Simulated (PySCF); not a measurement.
These compounds are isomers of formula C$_{7}$H$_{11}$NSi.

A. SMILES C=C(C)[C@@H]1C[SiH2][C@H]1C#N
B. SMILES [C@H]1(C#N)C[Si@H](C2CC2)C1
C. `[H]/N=C(\CC#C[SiH3])C1CC1`
D. `InChI=1S/C7H11NSi/c1-2-6-3-4-8-7(6)9-5-1/h3-4,7H,1-2,5,9H2/t7-/m0/s1`
E. SMILES C=CC[Si@H]1C[C@@H](C#N)C1

Spectrum 1. 13C{1H} NMR (computed): δ 139.0 (CH), 129.3 (C), 122.1 (CH2), 28.7 (CH2), 21.7 (CH2), 17.5 (CH).

Spectrum 2. 13C{1H} NMR (computed): δ 176.9 (C), 166.9 (CH), 127.5 (CH), 80.2 (CH), 34.0 (CH2), 33.4 (CH2), 11.7 (CH2).

Spectrum 3. 13C{1H} NMR (computed): δ 155.6 (C), 126.8 (C), 119.1 (CH2), 50.5 (CH), 19.5 (CH3), 16.9 (CH), 11.6 (CH2).

Spectrum 4. 13C{1H} NMR (computed): δ 129.6 (C), 18.8 (CH2), 18.7 (CH), 2.9 (CH2), -3.1 (CH).

Spectrum 5. 13C{1H} NMR (computed): δ 181.9 (C), 113.2 (C), 83.9 (C), 40.0 (CH2), 18.1 (CH), 16.3 (CH2).

[PySCF 2.14: geometry: GFN2-xTB; NMR shieldings at PBE0/pcSseg-1/GIAO; equivalent nuclei averaged; relativity neglected; a single conformation; no solvent]

Shifts are taken against calculated references (same method and geometry level): 13C (σ = 186.93 ppm) against TMS. Shifts are as computed. Against solution values, carbons near 30 ppm lie about +3 ppm off and those near 130 ppm about +5 ppm. Of 1211 compounds with measured shifts, 218 miss one by over three times the rms of a fit or turn the order of signals round; such compounds aren't used in these exercises.

Problem. Which spectrum belongs to which compound?

Solution. 1–E, 2–D, 3–A, 4–B, 5–C.

- Spectrum 1 (E): 6 13C signals; δC 139.0 is an alkene CH; δC 129.3 is a nitrile carbon.
- Spectrum 2 (D): 7 13C signals; δC 127.5 is an alkene CH; δC 80.2 is an allylic sp3 CH bonded to N and Si.
- Spectrum 3 (A): 7 13C signals; δC 155.6 is a fully substituted alkene carbon; δC 126.8 is a nitrile carbon.
- Spectrum 4 (B): 5 13C signals; δC 129.6 is a nitrile carbon; δC 18.7 is an sp3 CH α to a nitrile.
- Spectrum 5 (C): 6 13C signals; δC 83.9 is an alkyne carbon; δC 40.0 is a propargylic sp3 CH2.

Timing: 5 timed runs behind this (PBE0/pcSseg-1 NMR shielding; inputs of 20 atoms) took 50 s to 2.7 min of wall time each (median 75 s), on one thread of various Arm Neoverse and Intel Xeon processors. The hosts were shared, so the times are rough.
